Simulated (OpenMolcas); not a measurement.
## Yb⁴⁺: CASPT2 settings compared

* Program: OpenMolcas
* Basis: ANO-RCC-VQZP [9s8p6d4f3g2h]
* Scalar Hamiltonian: DKH2, point nucleus
* Active space: 12 electrons in 7 orbitals (4f)
* State averaging: 2S+1 = 3 even, 21 roots; 2S+1 = 1 even, 27 roots
* Spin-orbit coupling: state interaction with AMFI integrals over the reference wave functions, term energies averaged over their components

Methods on the same reference wave functions:
A. CASSCF
B. SS-CASPT2, IPEA 0 Eh, sigma1 regulariser 0.25 Eh (closed shells correlated: 5s 5p)
C. SS-CASPT2, IPEA 0.1 Eh, imaginary shift 0.2 Eh (closed shells correlated: none)
D. SS-CASPT2, IPEA 0.35 Eh, imaginary shift 0.5 Eh (closed shells correlated: 4d 5s 5p)

Energies in cm⁻¹ above 4f¹² ³H₆, the measured ground level; measured values from the list in Tchang-Brillet, Wyart, Meftah and Ait Mammar, Atoms 6, 52 (2018).

| Level | A | B | C | D | Measured |
| --- | --- | --- | --- | --- | --- |
| 4f¹² ³H₆ | 0.0 | 0.0 | 0.0 | 0.0 | 0.0 |
| 4f¹² ³F₄ [55 %] | 7291 | 6320 | 6740 | 6050 |  |
| 4f¹² ³H₅ | 9715 | 9740 | 9720 | 9740 | 9580 |
| 4f¹² ³H₄ [56 %] | 15226 | 14730 | 14940 | 14610 | 14405 |
| 4f¹² ³F₃ | 18317 | 16800 | 17530 | 16580 | 16372 |
| 4f¹² ³F₂ | 19610 | 17720 | 18640 | 17350 | 16877 |
| 4f¹² ¹G₄ [54 %] | 25081 | 24770 | 24810 | 24510 |  |
| 4f¹² ¹I₆ | 45255 | 42650 | 44010 | 41730 | 39038 |
| 4f¹² ³P₁ | 49856 | 44890 | 47300 | 43950 | 41081 |
| 4f¹² ³P₂ [63 %] | 50970 | 46580 | 48700 | 45670 | 43120 |
| 4f¹² ³P₀ | 51420 | 46450 | 48860 | 45510 | 39792 |

Deviations, from unrounded energies. A percentage is the sum of absolute deviations over the sum of measured energies, with the sign that they share, or ± where signs differ.

```
                        Against measurement  Levels      A     B      C     D
             mean absolute deviation (cm-1)       8   5000  2400   3700  1900
      fine structure of the ground term (%)       2   +4.0  +2.0   +2.8  +1.5
other terms of the ground configuration (%)       6  +19.9  +9.6  +14.6  +7.4
```

D lies closest to measurement on these levels and A furthest from it. The largest miss of D in the table is 4f¹² ³P₀, by +5700 cm-1. The ranking rests on the paired levels alone, and a cruder setting can come out closer through cancelling errors.

Among B to D the level of the table that moves most is 4f¹² ³P₁, by 3300 cm-1 (lowest in D, highest in C).

The two smallest mean deviations differ by little beside CASPT2's spread within terms, so their order carries little weight.

From A to B the spin-free energies of the other terms of 4f¹² shown, above ³H, scale by factors of 0.82 to 0.97, as is usual when dynamic correlation screens the repulsion within a d or f shell.

The lowest spin-free term lies below A's lowest term by 0.899 hartree in B, 0.412 hartree in C, 1.383 hartree in D.

Notes on single computed levels and their measured partners. Energies are in cm⁻¹, with the miss, computed minus measured, in parentheses; the term weight is the lowest over the columns.

| Level | Measured | A | B | C | D | Term weight % | Paired by | Pair |
| --- | --- | --- | --- | --- | --- | --- | --- | --- |
| 4f¹² ³P₁ | 41081 | 49856 (+8775) | 44890 (+3809) | 47300 (+6219) | 43950 (+2869) | 100 | name (listed term from a fit) | firm |
| 4f¹² ³P₀ | 39792 | 51420 (+11628) | 46450 (+6658) | 48860 (+9068) | 45510 (+5718) | 100 | name (listed term from a fit) | firm |

"Name" means that the configuration has one term of that name, and list and calculation one level of it with that J. These measured values were read from a digital text, not a scan. As paired, the computed order differs from the listed one for the levels of 4f¹² ³P. The spin-orbit step lacks a higher ¹S term of 4f¹², which would mix with 4f¹² ³P₀ and lower it. The pairing is firm, so the calculation misses by these amounts.

CASPT2 does not keep the components of a term degenerate, so their means are used; among the terms shown or strongly mixed into the levels shown the widest spread is 1600 cm-1 (4f¹² ¹I, B). The CASPT2 spread within a term exceeds the gap to the next term for 4f¹² ¹I and 4f¹² ³P, so the order of their levels is uncertain (concerns B, D). Some firmly paired levels miss their measured energy by over 15 % even with CASPT2 (concerns B, C). Measured partners are found by configuration, term and J, whatever the size of the miss. A level has none where the measured list used here lacks it or the names do not pair, as when under 55 % of the level is one term. A level without a partner can miss by more than the paired ones, and the real levels can be mixed otherwise than the computed ones. Only configurations of the active space appear. The table leaves out levels that lie high or whose names do not pair safely across all columns.

The term weight is that of the spin-free term in the level, not the purity of its configuration. A share in square brackets marks a mixed level and gives the weight of the term that names it, the lowest over the columns.

Run times: 4 timed runs behind this took 26 to 69 s of wall time each, on one thread of Intel Xeon 6975P-C (Granite Rapids). Launch command: `OMP_NUM_THREADS=1 MOLCAS_MEM=2252 MOLCAS_PROJECT=a pymolcas a.inp > a.log`. The hosts were shared with other jobs.
